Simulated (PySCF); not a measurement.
Several species in one continuum solvent.

All values: PBE0/pcSseg-1 (PySCF, non-relativistic), each on one gas-phase PBE0-D3(BJ)/def2-SVP geometry that isn't relaxed in the solvent. The solvent is an IEF-PCM continuum (Bondi radii, 1.10 Å for H, scaled by 1.2). The model holds no explicit solvent molecules, cavitation or dispersion. Spin–orbit coupling is left out although an atom past zinc is present.

Task: Order them by E(solvent) − E(gas) in tetrahydrofuran (ε = 7.426), most negative first (kJ/mol).
A. `[BH2:1][NH:2][SiH2:3][NH2:4]` with B1–N2–Si3–N4 -129°, N2–Si3–N4–H -142° and 68°
B. `[CH3:1][CH:2]([CH3:3])[C@@H:4]1[CH2:5][P@@:6]1([CH3:7])=[Se:8]` with C1–C2–C4–C5 158°
C. `[CH3:1][CH:2]([CH3:3])[C@H:4]1[CH2:5][P@H:6](=[Se:7])[CH2:8]1` with C1–C2–C4–C5 -175°, C2–C4–C5–P6 145°, C4–C5–P6–Se7 102°, C5–P6–C8–C4 17°, C2–C4–C8–P6 -145°

Result: B (-29.7), C (-27.7), A (-14.1).

```json
{"SMILES": "CC(C)[C@@H]1C[P@@]1(C)=[Se]", "charge": "0", "ΔE (kJ/mol)": "-29.7", "polarisation term (kJ/mol)": "-36.6", "HOMO shift (eV)": "-0.31", "dipole gas (D)": "4.93", "dipole solvent (D)": "6.78", "atoms": "21"}
{"SMILES": "CC(C)[C@H]1C[P@H](=[Se])C1", "charge": "0", "ΔE (kJ/mol)": "-27.7", "polarisation term (kJ/mol)": "-35.0", "HOMO shift (eV)": "-0.29", "dipole gas (D)": "4.82", "dipole solvent (D)": "6.57", "atoms": "21"}
{"SMILES": "BN[SiH2]N", "charge": "0", "ΔE (kJ/mol)": "-14.1", "polarisation term (kJ/mol)": "-15.4", "HOMO shift (eV)": "+0.16", "dipole gas (D)": "2.56", "dipole solvent (D)": "3.03", "atoms": "11"}
```

The polarisation term is half the interaction of the solute with the induced surface charges.

Cost: 6 timed runs behind this (PBE0/pcSseg-1 NMR shielding; inputs of 11 to 21 atoms) took 5.5 to 74 s of wall time each (median 50 s), on one thread of AMD EPYC 7B13 or Arm Neoverse V1. The hosts were shared, so the times are rough.
